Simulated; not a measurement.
Reactions of `[SiH3]C=CC[SiH3]`.

Calculated with an electronic-structure code (gas phase, PBE0-D4/def2-TZVP geometries, no zero-point term in ΔE). CCSD(T)/CBS is the MP2 limit (def2-TZVPP, def2-QZVPP) plus CCSD(T) − MP2 in def2-TZVPP, frozen cores. This one scheme is used for every species. Double bonds are as drawn, so ΔE can hold a change between cis and trans. For Ge outer-core shells are correlated without core-valence functions, which leaves a few kJ/mol of doubt a bond. Scalar relativity is left out up to krypton. One conformer a species, not always the lowest.

| reaction | CCSD/CBS(def2) (kJ/mol) | HF/CBS(def2) (kJ/mol) | CCSD(T)/CBS(def2) (kJ/mol) |
| --- | --- | --- | --- |
| `[SiH3]/C=C/C[SiH3]` → `C[SiH]1C[SiH2]C1` | -141 | -105 | -142 |
| `[SiH3]/C=C/C[SiH3]` + HCl → `[SiH3]C/C=C/Cl` + SiH₄ | 62 | 58 | 61 |
| `[SiH3]/C=C/C[SiH3]` + `[AlH2][SH]` → `[AlH2][S][SiH3]` + `C=CC[SiH3]` | -57 | -57 | -57 |
| `[SiH3]/C=C/C[SiH3]` + `C[O][Ge][Cl]` → `[SiH3][O][Ge][Cl]` + `C/C=C\C[SiH3]` | -157 | -162 | -154 |

Largest T1 diagnostic: 0.015, for `C[O][Ge][Cl]`.

Wall-clock times of runs on species here: CCSD(T)/def2-TZVPP single point (11 runs), 0.25 s to 20 min each. They ran on 2 to 4 threads of various AMD EPYC, Arm Neoverse and Intel Xeon processors (where recorded). Some shared hosts; development build.
